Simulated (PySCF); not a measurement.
Input of a response calculation (the driver script's job line, then coordinates in Å):

```
{"job": {"kind": "uv", "xc": "CAM-B3LYP", "basis": "def2-SVPD", "ip": false, "nstates": 10}, "charge": 0, "multiplicity": 1}
Zr    -0.325698    -0.061683    -0.006251
O      0.019361    -0.975985     2.030874
C      1.315889    -1.232738     2.613414
C      1.052184    -1.334567     4.101243
C     -0.349437    -1.931484     4.146008
C     -1.039513    -1.249003     2.979616
H      1.987727    -0.420250     2.315921
H      1.699374    -2.173590     2.188245
H      1.806804    -1.951415     4.609210
H      1.064886    -0.334858     4.563902
H     -0.311141    -3.021776     3.994094
H     -0.870724    -1.742068     5.094710
H     -1.797673    -1.860363     2.476407
H     -1.498287    -0.289998     3.260238
O     -0.180062     0.829862    -2.095562
C      1.036625     1.032155    -2.824404
C      0.559921     1.257896    -4.243535
C     -0.717317     2.066803    -4.021306
C     -1.293935     1.449578    -2.750745
H      1.667401     0.146323    -2.677366
H      1.555898     1.915900    -2.415309
H      1.304935     1.779590    -4.860791
H      0.332110     0.293273    -4.724293
H     -0.475944     3.128607    -3.857697
H     -1.420803     2.008247    -4.862962
H     -1.749218     2.183787    -2.068867
H     -2.031943     0.660400    -2.968126
F      1.618492    -0.295322     0.002977
F     -2.132598    -0.117809     0.731051
F     -0.275092     1.855381     0.364609
F     -0.713655    -1.625633    -1.101845
```

Method used: TDDFT CAM-B3LYP/def2-SVPD, vertical, gas phase, core orbitals frozen in the response, def2 core potentials past Kr in PySCF. Job line and output are in the format of a driver script around the code.

**Question.** Give the output without the SCF cycles.

**Answer.** 
```
converged SCF energy = -910.7737597254

Static polarisability (au): isotropic 134.734, principal 117.297 131.088 155.817

Singlet excitations
state   eV       nm        f      main configurations
  1   7.3587    168.5   0.00014   H->L+2 0.69, H->L 0.23
  2   7.8241    158.5   0.00241   H-1->L 0.58, H-1->L+2 0.36
  3   7.9706    155.6   0.01033   H->L+1 0.66, H->L+2 0.12, H->L 0.09
  4   8.0284    154.4   0.00398   H->L+3 0.37, H->L+4 0.30, H->L+5 0.10
  5   8.0361    154.3   0.00975   H-1->L+2 0.47, H-1->L 0.27, H-1->L+1 0.08
  6   8.1041    153.0   0.00057   H-2->L+2 0.62, H-2->L 0.19
  7   8.1280    152.5   0.07507   H-1->L+3 0.69, H-1->L+4 0.14
  8   8.4101    147.4   0.00115   H-6->L+2 0.23, H-5->L+2 0.18
  9   8.4910    146.0   0.00244   H-2->L+3 0.38, H-2->L+4 0.20, H-2->L+5 0.09
 10   8.5062    145.8   0.00029   H-7->L+2 0.64, H-7->L 0.20

Triplet excitations (Tamm-Dancoff, eV): 7.3185 7.7154 7.7634 7.8267
```

Geometry: PBE0-D3(BJ)/def2-SVP; no solvent, vibrations or thermal averaging. Atoms past krypton carry effective core potentials; spin–orbit coupling is left out. Note that the optimisation stopped short of convergence; the values belong to its last geometry.

The species is trans-Zr(THF)2F4, `[F][Zr]([F])([F])([F])(<-[O]1CCCC1)<-[O]1CCCC1`.

H and L stand for HOMO and LUMO.

The run took 4.3 min wall, 9.0 min CPU (with the writing of density and orbital grids) on an Intel Xeon 6975P-C with 2 threads, no GPU, shared host with 192 logical CPUs at a one-minute load of 17, and the process peaked at 4.6 GiB of memory.
